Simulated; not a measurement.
Born–Oppenheimer molecular dynamics of C3H5Ga (9 atoms, charge 0, multiplicity 1). It starts at the highest image of a converged band. Of that band: Neighbouring images differ by up to 2.3 eV, so the band resolves the path poorly. A vibrational analysis at the climbing image gives one clearly imaginary mode, 1034i cm⁻¹: a first-order saddle point.

The calculation used RKS B3LYP-D4/def2-SVP.

```json
{
 "ensemble": "NVE (velocity Verlet)",
 "time step": "0.5 fs",
 "steps asked": "200",
 "starting velocities drawn for": "100 K",
 "seed": "4676"
}
```

First frame:

```xyz
9
Properties=species:S:1:pos:R:3
C 1.417 0.978 -1.909
C 0.789 0.664 -0.891
Ga -0.118 0.682 1.132
C -1.093 -1.058 1.087
H 1.964 1.233 -2.800
H 0.847 1.629 0.192
H -0.374 -1.865 0.883
H -1.606 -1.236 2.042
H -1.825 -1.026 0.264
```

Q: How far do the bonds stretch over the last three quarters of this one trajectory? (Pairs bonded in most of those frames.)

A: 
```
  bond  mean (Å)  spread (Å)  shortest  longest
 C1–C2     1.230       0.016      1.19     1.25
 C1–H5     1.078       0.013      1.05     1.10
C2–Ga3     2.054       0.199      1.73     2.31
Ga3–C4     1.987       0.038      1.92     2.05
Ga3–H6     1.660       0.108      1.46     1.86
 C4–H7     1.109       0.010      1.09     1.13
 C4–H8     1.106       0.012      1.08     1.13
 C4–H9     1.106       0.013      1.08     1.13
```

Mean temperature of the second half: 1411 K. The conserved energy stayed within 0.15 meV per atom of its start (net change 0.0044 meV per atom), so the integration is sound. The kinetic energy rose, since the run started high on the potential surface and went downhill. A run of 0.1 ps of so small a system gives no equilibrium averages. The orbitals stay closed-shell, which can raise the energy where a bond breaks towards radicals; this wasn't checked here.

The run took 3 min on 2 threads of AMD EPYC 9R45 96-Core Processor (Zen 5), with other jobs on the host, peak memory 0.23 GiB.
